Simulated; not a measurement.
The gradient vanishes at this geometry of GeH2 (point group C2v).

```xyz
3

Ge     0.0016     0.0043     0.7596
H     -0.0255    -1.1395    -0.3733
H      0.0239     1.1352    -0.3863
```
Charge 0, spin multiplicity 1.

Question: A frequency calculation with PBE/def2-TZVP, unrestricted as run follows. What does it show?

Answer: Minimum. Modes (cm⁻¹): 898, 1848, 1861. No other multiplicity that converged ends lower. At this point <S²> = 0.00.
